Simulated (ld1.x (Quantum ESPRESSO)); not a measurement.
Logarithmic derivatives: polonium (Po), TM

Po, norm-conserving Troullier–Martins (Kleinman–Bylander form), made with ld1.x (Quantum ESPRESSO) 7.5 (PBE, scalar-relativistic). Core [Xe] 4f14 5d10, reference 6s2 6p3.5 (charge +0.5). Waves: 6p (bound): rc 2.50 bohr; 6d channel at 0.45 Ry: rc 2.10 bohr; 6s (bound): rc 1.70 bohr. Local part: the s channel. Core correction: none.

The phase is arctan(r·u′/u) with u = r·R(r), unwrapped; energies in Ry, scanned from -4 to 5 Ry. A pole is an energy at which the radial function vanishes at the test radius. The pseudo phase is shifted by a multiple of π to meet the all-electron one at the reference energy, and phase errors are pseudo minus all-electron; the curves can meet again beyond the range given. Levels narrower than the energy grid can be missing from the lists of poles.

```
channel  radius (bohr)  reference energy (Ry)  poles, all-electron  poles, pseudo  unbroken range about the reference energy with phases within 0.05 rad  phase error 1 Ry above the reference energy (rad)
      s           2.69                  -1.53                -0.69          -0.70                                                              below 1.5                                             -0.002
      p           2.69                  -0.67                 1.01           0.95                                                              below 2.7                                             -0.004
      d           2.69                   0.45          -2.68, 3.67           2.92                                                            -2.2 to 1.2                                             -0.055
```

Note: ghost state, extra bound levels that the all-electron valence spectrum of the same l lacks: d at -135.8 eV. A true bound ghost makes a file unfit for plane-wave use.

Phases in the p channel:

| E (Ry) | all-electron | pseudo |
| --- | --- | --- |
| -4.00 | 1.347 | 1.345 |
| -3.76 | 1.336 | 1.335 |
| -3.52 | 1.323 | 1.322 |
| -3.28 | 1.309 | 1.308 |
| -3.04 | 1.292 | 1.290 |
| -2.80 | 1.270 | 1.269 |
| -2.56 | 1.244 | 1.242 |
| -2.32 | 1.210 | 1.208 |
| -2.08 | 1.165 | 1.162 |
| -1.84 | 1.100 | 1.098 |
| -1.60 | 1.002 | 0.999 |
| -1.36 | 0.837 | 0.834 |
| -1.12 | 0.528 | 0.525 |
| -0.88 | -0.038 | -0.039 |
| -0.64 | -0.673 | -0.673 |
| -0.40 | -1.054 | -1.055 |
| -0.16 | -1.254 | -1.256 |
| 0.08 | -1.371 | -1.374 |
| 0.32 | -1.446 | -1.450 |
| 0.56 | -1.500 | -1.505 |
| 0.80 | -1.541 | -1.548 |
| 1.04 | -1.575 | -1.583 |
| 1.28 | -1.603 | -1.613 |
| 1.52 | -1.629 | -1.642 |
| 1.76 | -1.653 | -1.669 |
| 2.00 | -1.677 | -1.697 |
| 2.24 | -1.701 | -1.728 |
| 2.48 | -1.726 | -1.762 |
| 2.72 | -1.754 | -1.804 |
| 2.96 | -1.787 | -1.858 |
| 3.20 | -1.826 | -1.933 |
| 3.44 | -1.875 | -2.046 |
| 3.68 | -1.941 | -2.239 |
| 3.92 | -2.035 | -2.608 |
| 4.16 | -2.179 | -3.241 |
| 4.40 | -2.420 | -3.829 |
| 4.64 | -2.834 | -4.151 |
| 4.88 | -3.392 | -4.321 |

The phases are scanned on a grid, which can step over a narrow ghost, so a range of agreement may be shorter than given.

The run behind this took 1.7 s (wall time) on one thread (processor not recorded).
